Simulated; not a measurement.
Nudged elastic band run: SiC$_{32}$F$_{2}$

The input (input.yaml):

```yaml
crystal:
  lattice:
    - [9.864, 0.0, 0.0]
    - [-4.932, 8.542475, 0.0]
    - [0.0, 0.0, 13.0]
  atoms:
    - { symbol: C, position: [0.00710454, 0.00385278, 0.07462241] }
    - { symbol: C, position: [0.17374992, 0.08733695, 0.07436252] }
    - { symbol: C, position: [0.00713695, 0.25385918, 0.07482286] }
    - { symbol: C, position: [0.17377984, 0.33718083, 0.07467626] }
    - { symbol: C, position: [0.00710507, 0.50383224, 0.07458803] }
    - { symbol: C, position: [0.17374847, 0.58699228, 0.07432246] }
    - { symbol: C, position: [0.00667953, 0.75363032, 0.0741732] }
    - { symbol: C, position: [0.17364302, 0.83711278, 0.07493863] }
    - { symbol: C, position: [0.25727563, 0.00433352, 0.07433981] }
    - { symbol: C, position: [0.42390767, 0.08734055, 0.07467602] }
    - { symbol: C, position: [0.25713824, 0.25392559, 0.07457929] }
    - { symbol: C, position: [0.42380023, 0.33721371, 0.07468081] }
    - { symbol: C, position: [0.25713764, 0.50379363, 0.0745569] }
    - { symbol: C, position: [0.4238008, 0.58716768, 0.07466587] }
    - { symbol: C, position: [0.25727416, 0.75352151, 0.07431189] }
    - { symbol: C, position: [0.42390967, 0.83714877, 0.07465318] }
    - { symbol: C, position: [0.50712399, 0.0038519, 0.07493748] }
    - { symbol: C, position: [0.67380091, 0.08719107, 0.07504955] }
    - { symbol: C, position: [0.50720385, 0.25397042, 0.07475404] }
    - { symbol: C, position: [0.67382548, 0.33721657, 0.07483716] }
    - { symbol: C, position: [0.50715709, 0.50386935, 0.07473573] }
    - { symbol: C, position: [0.67383337, 0.58720717, 0.07470736] }
    - { symbol: C, position: [0.50720425, 0.75381506, 0.07473621] }
    - { symbol: C, position: [0.67382599, 0.83719063, 0.07483678] }
    - { symbol: C, position: [0.75712379, 0.00383528, 0.07496081] }
    - { symbol: C, position: [0.92380976, 0.08716917, 0.07486211] }
    - { symbol: C, position: [0.7571235, 0.25386969, 0.07495671] }
    - { symbol: C, position: [0.92380949, 0.33722164, 0.07484597] }
    - { symbol: C, position: [0.75712229, 0.5038506, 0.07468341] }
    - { symbol: C, position: [0.92370718, 0.58711092, 0.07446894] }
    - { symbol: C, position: [0.75712137, 0.75385237, 0.07469204] }
    - { symbol: C, position: [0.92370703, 0.83717621, 0.0744912] }
    - { symbol: Si, position: [0.20287683, 0.85138201, 0.29123865] }
    - { symbol: F, position: [0.08105287, 0.66611218, 0.29603222] }
    - { symbol: F, position: [0.08156196, 0.91538215, 0.29612737] }
basis:
  ecutwfc: 420.0
kpoints:
  mp_grid: { grid: [2, 2, 1] }
hamiltonian:
  xc: lda
  pseudopotentials: { kind: paw, paw: { folder: soft_1 } }
scf:
  occupations: { method: fermi_dirac, width: 0.02 }
  lower_state_search: "off"
neb:
  images: 7
  f_tol: 0.05
  initial_path: idpp
  max_iterations: 24
  optimiser: fire
  final_atoms:
    - { symbol: C, position: [0.01272025, 0.00310329, 0.07084576] }
    - { symbol: C, position: [0.17936375, 0.08625699, 0.07103044] }
    - { symbol: C, position: [0.0126716, 0.25291066, 0.07117315] }
    - { symbol: C, position: [0.17930749, 0.33622281, 0.07134586] }
    - { symbol: C, position: [0.01269193, 0.50274409, 0.07085238] }
    - { symbol: C, position: [0.17934698, 0.58623748, 0.07108701] }
    - { symbol: C, position: [0.01287817, 0.75299856, 0.07147744] }
    - { symbol: C, position: [0.17980193, 0.83646405, 0.07050699] }
    - { symbol: C, position: [0.26276843, 0.0029774, 0.07081327] }
    - { symbol: C, position: [0.42933356, 0.08623149, 0.07107908] }
    - { symbol: C, position: [0.26264842, 0.25286491, 0.07135159] }
    - { symbol: C, position: [0.42933148, 0.33621594, 0.0714914] }
    - { symbol: C, position: [0.26263267, 0.50291309, 0.0713894] }
    - { symbol: C, position: [0.42933624, 0.58625969, 0.07152336] }
    - { symbol: C, position: [0.26274662, 0.75289907, 0.07088099] }
    - { symbol: C, position: [0.4293428, 0.83623272, 0.07113288] }
    - { symbol: C, position: [0.51261558, 0.00287345, 0.07113919] }
    - { symbol: C, position: [0.67929543, 0.08621234, 0.07121527] }
    - { symbol: C, position: [0.51262995, 0.25287272, 0.07132964] }
    - { symbol: C, position: [0.67925165, 0.33612072, 0.0713048] }
    - { symbol: C, position: [0.5126622, 0.50290148, 0.07164898] }
    - { symbol: C, position: [0.6793403, 0.58625046, 0.07158629] }
    - { symbol: C, position: [0.51262287, 0.75289149, 0.07136783] }
    - { symbol: C, position: [0.67925881, 0.83627296, 0.07129916] }
    - { symbol: C, position: [0.76265283, 0.00292687, 0.07118036] }
    - { symbol: C, position: [0.92931359, 0.08630716, 0.07106925] }
    - { symbol: C, position: [0.76265296, 0.2528726, 0.07117853] }
    - { symbol: C, position: [0.9293124, 0.33615736, 0.07106673] }
    - { symbol: C, position: [0.76256919, 0.50275434, 0.07130996] }
    - { symbol: C, position: [0.9291908, 0.58573506, 0.07090621] }
    - { symbol: C, position: [0.76255958, 0.75295091, 0.07127947] }
    - { symbol: C, position: [0.92919152, 0.8365892, 0.07091228] }
    - { symbol: Si, position: [-0.01562767, 0.73966526, 0.287547] }
    - { symbol: F, position: [0.10319063, 0.67270645, 0.29267776] }
    - { symbol: F, position: [0.10869163, 0.92424678, 0.29230806] }
  order_check: false
```

Run as:

```bash
$ dft run input.yaml --threads 2 --pin off --max-ram 5120MiB --backend cpu --events-out ev --progress --plain --runs-dir out
```

Output, in part (warnings, iteration lines):

```
NEB end point (image 0): max|allowed force component| = 9.498e-3 eV/Å (the criterion of neb.relax_end_points is 1.000e-2)
NEB end point (image 8): max|allowed force component| = 2.187e-2 eV/Å (the criterion of neb.relax_end_points is 1.000e-2)
NEB iter   1: max|band force component| = 3.695e0 eV/Å  barrier→ = 1.7313 eV  barrier← = 1.7312 eV  Δτ_max = 0.0640 Å  (102 SCF iters)
NEB iter   2: max|band force component| = 1.603e0 eV/Å  barrier→ = 1.4664 eV  barrier← = 1.4663 eV  Δτ_max = 0.0671 Å  (50 SCF iters)
NEB iter   3: max|band force component| = 1.588e0 eV/Å  barrier→ = 1.3894 eV  barrier← = 1.3893 eV  Δτ_max = 0.0075 Å  (52 SCF iters)
NEB iter   4: max|band force component| = 1.297e0 eV/Å  barrier→ = 1.3642 eV  barrier← = 1.3641 eV  Δτ_max = 0.0139 Å  (40 SCF iters)
NEB iter   5: max|band force component| = 1.015e0 eV/Å  barrier→ = 1.3246 eV  barrier← = 1.3246 eV  Δτ_max = 0.0184 Å  (45 SCF iters)
NEB iter   6: max|band force component| = 1.035e0 eV/Å  barrier→ = 1.2843 eV  barrier← = 1.2843 eV  Δτ_max = 0.0207 Å  (46 SCF iters)
NEB iter   7: max|band force component| = 1.128e0 eV/Å  barrier→ = 1.2485 eV  barrier← = 1.2484 eV  Δτ_max = 0.0218 Å  (47 SCF iters)
NEB iter   8: max|band force component| = 1.245e0 eV/Å  barrier→ = 1.2082 eV  barrier← = 1.2081 eV  Δτ_max = 0.0241 Å  (42 SCF iters)
[... lines left out ...]
Error: NEB band did not converge after 24 iterations: max|band force component| = 2.60e-1 eV/Å (threshold 5.0e-2); raise `neb.max_iterations` in a new run, which can start from the last band evaluated (`neb.initial_path`, with `crystal.atoms` and `neb.final_atoms` set to its first and last images), …
```

The run ended unconverged. The band didn't meet its force threshold, so its energies are provisional: the largest band force was still 0.26 eV/Å, and over the last iterations the top stayed at 0.23 eV. Limits of this set-up: coarse k mesh, slab without dipole correction, PAW files made for another functional.

Final band:

```csv
image,path coordinate (Å),energy (eV)
0,0.00,0.000
1,0.44,0.038
2,0.85,0.153
3,1.24,0.216
4,1.59,0.233
5,1.95,0.216
6,2.34,0.152
7,2.75,0.037
8,3.19,0.000
```

Run time: 42 min on 2 threads of Arm Neoverse V1, with other jobs on the host, peak memory 3.1 GiB.
